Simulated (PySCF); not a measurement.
# Polarisability and C₆ of Ra (radium, neutral)

[Rn] 7s2, closed-shell 1S. All numbers are calculated (PySCF 2.14, the spin-free X2C one-electron Hamiltonian (Gaussian nucleus), in aug-cc-pVTZ-X2C (10s9p7d4f, 100 functions)). Coupled (time-dependent) response in atomic units; α is the mean over directions.

```csv
method,mean α (bohr³),C₆ (like pair),S(−4)
PBE,247.2,4916,25200
```

S(−4) is the Cauchy moment in α(ω) = α(0) + S(−4) ω² + …

Reference α: 246 ± 4 bohr³ (recommended; Schwerdtfeger and Nagle, table of static dipole polarizabilities (2023 update)).

α(iu) at PBE:

```csv
u (hartree),α(iu) (bohr³)
0,247.2
0.0500,197.7
0.100,126.6
0.200,57.78
0.300,34.39
0.500,18.36
0.750,11.20
1.00,7.724
1.50,4.384
2.00,2.862
3.00,1.526
5.00,0.6509
```

Spin-orbit coupling, which splits the p, d and f shells strongly at this Z, is absent.
